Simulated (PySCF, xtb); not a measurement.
C₃H₅FO₂, SMILES OC([C@H](C)F)=O. Other conformers were not sampled.

Harmonic wavenumbers (cm⁻¹) from GFN2-xTB (xtb) at its own minimum, in rising order: 19, 188, 210, 265, 380, 508, 545, 626, 711, 814, 930, 1039, 1097, 1120, 1138, 1237, 1264, 1280, 1387, 1463, 1479, 1792, 2902, 3047, 3052, 3066, 3435.

Task: What does PBE0-D3(BJ)/def2-SVP (PySCF) give at its own minimum? (Estimate from the structure and the level; the computed values follow.)

Result: 40, 236, 249, 311, 409, 523, 569, 657, 764, 832, 939, 1070, 1141, 1194, 1217, 1323, 1355, 1388, 1439, 1459, 1479, 1899, 3060, 3076, 3178, 3196, 3799. Paired by order, the mean absolute difference is 67 cm⁻¹ and the zero-point energies are 50.0 and 52.6 kcal/mol.
